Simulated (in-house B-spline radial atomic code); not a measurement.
Ionising neutral berkelium with different functionals

Computed with a B-spline radial code for spherical atoms: scalar-relativistic (spin-free X2C) Hamiltonian, Fermi nucleus of rms radius 5.81532 fm, spin-polarised at highest spin, spherical fractional occupations for the functionals, and exact exchange of hybrids averaged over the configuration. The ionisation energy is the difference of two self-consistent energies, [Rn] 5f9 7s2 → [Rn] 5f9 7s1, without Breit or QED terms; ε is the level of the shell that loses the electron (its least bound occupied spin orbital). There is no spin-orbit coupling in this Hamiltonian.

| method | rung | ΔSCF (eV) | -ε(7s) (eV) |
| --- | --- | --- | --- |
| PBE0 | global hybrid | 5.97 | 4.30 |
| B3LYP | global hybrid | 6.23 | 4.26 |
| TPSSh | global hybrid | 5.88 | 3.92 |
| BHandHLYP | global hybrid | 5.96 | 4.75 |
| r2SCAN0 | global hybrid | 5.83 | 4.36 |
| B97-1 | global hybrid | ? | ? |
| HSE06 | range-separated hybrid | 5.99 | 4.00 |
| wB97X | range-separated hybrid | 6.36 | 6.05 |
| CAM-B3LYP | range-separated hybrid | ? | ? |
| LC-wPBE | range-separated hybrid | 5.75 | 5.96 |

Q: What does B97-1 give?

A: ΔSCF 6.28 eV, and -ε(7s) = 4.18 eV.

Q: What does CAM-B3LYP give?

A: ΔSCF 6.14 eV, and -ε(7s) = 5.22 eV.

Q: Among the functionals, which spreads more, the ΔSCF values or the orbital energies?

A: The orbital energies: ΔSCF values span about 0.61 eV and the orbital energies 2.13 eV.

Q: How do they compare with the NIST value?

A: NIST lists 6.198 eV (measured, ground level to ground level). Errors run from -0.44 to +0.16 eV; B3LYP is closest (+0.03 eV), but part of that can be cancellation, since the calculations leave out spin-orbit coupling, Breit-QED terms, multiplet and fine-structure energies.

Timing: 10 timed runs behind this took 0.68 to 5.4 s of wall time each (median 0.91 s), on one thread (processor not recorded).
